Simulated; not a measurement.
Conformers of CH5FGaNO, SMILES `C[O][Ga]([NH2])[F]`, each relaxed with PBE0-D4/def2-TZVP. CBS adds the triple-zeta coupled-cluster correction to the MP2 limit.

Outer-core shells of Ga are correlated without core-valence functions. Scalar relativity is left out up to krypton. Spin–orbit coupling is left out.

Not all of them had a frequency check.

Conformer A:

```xyz
10

C    -1.676    0.209   -0.426
O    -0.806    1.046    0.298
Ga    0.882    0.607    0.593
N     1.730   -0.856   -0.031
F     1.800    1.784    1.495
H    -1.249   -0.125   -1.381
H    -1.964   -0.680    0.149
H    -2.586    0.772   -0.648
H     1.225   -1.661   -0.360
H     2.645   -1.097    0.309
```

Conformer B:

Z-matrix (Å, degrees):
```
C
O 1 1.411
H 1 1.095 2 109.5
H 1 1.095 2 109.5 3 -118.4
H 1 1.095 2 113.1 3 120.8
Ga 2 1.764 1 122.8 3 -120.0
F 6 1.755 2 116.4 1 -0.5
N 6 1.797 2 124.2 1 175.8
H 8 1.006 6 120.0 2 166.0
H 8 1.006 6 120.6 2 18.1
```

Problem. Which is lowest in electronic energy at CCSD(T)/CBS (frozen core, def2 sets), and by how much? (Best estimate.)

Solution. Computed: B; A lies 5.8 kJ/mol higher.

Problem. Give the energies relative to B (kJ/mol) with PBE0-D4/def2-TZVPP, B3LYP-D4/def2-TZVPP, B2PLYP/def2-TZVPP, PBE/def2-TZVPP, PBE0/def2-TZVPP, HF/def2-TZVPP, HF/CBS(def2). (Estimate.)

Solution. Computed: 
```csv
level,A
PBE0-D4/def2-TZVPP,6.0
B3LYP-D4/def2-TZVPP,6.2
B2PLYP/def2-TZVPP,6.6
PBE/def2-TZVPP,6.7
PBE0/def2-TZVPP,6.4
HF/def2-TZVPP,5.7
HF/CBS(def2),5.4
```

B3LYP here is the variant with VWN-RPA as its local correlation; programs differ in this.

Wall-clock times of runs on species here (10 atoms): PBE0-D4/def2-TZVPP single point (2 runs), 2.5 to 4 s each on 2 to 4 threads; B3LYP-D4/def2-TZVPP single point (2 runs), 3.8 to 6 s each on 2 to 4 threads; CCSD(T)/def2-TZVPP single point (2 runs), 9 s to 3.2 min each on 2 to 4 threads, plus one NVIDIA H100 GPU for one of the runs; PBE0-D4/def2-TZVP vibrational analysis, 2.1 min on 4 threads. They ran on AMD EPYC 7R13 or Arm Neoverse V2. The hosts and some GPUs were shared with other jobs. The program was a development build.
